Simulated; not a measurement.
The gradient vanishes at this geometry of SiCl2(OH)2.

```xyz
7

Si     0.0788     0.0000     0.3085
Cl     0.1887     0.0000     2.3355
Cl     1.9590     0.0000    -0.5376
O     -0.6927     1.3622    -0.1252
H     -0.4206     1.8143    -0.9281
O     -0.6927    -1.3622    -0.1252
H     -0.4206    -1.8143    -0.9281
```
Charge 0, spin multiplicity 1.

Is this stationary point a minimum or a saddle point for B3LYP (VWN5)-D3(BJ)/def2-TZVP, restricted as run? Give the evidence from the Hessian.

First-order saddle, 211i cm⁻¹. Harmonic wavenumbers (cm⁻¹): 211i, 138, 176, 232, 278, 300, 318, 495, 583, 778, 824, 905 (the lowest ones). The lowest imaginary mode moves mainly H7, H5. Stepping along it and relaxing lowers the energy by 5.71 kJ/mol: the bonds are kept, in a shape that is tetrahedral (that point against this one: another conformation, H–O–Si–O torsions 52/169° against 98°), and the point group is then C1 (minimum). The finite-difference Hessian keeps the D3 coordination weights fixed.
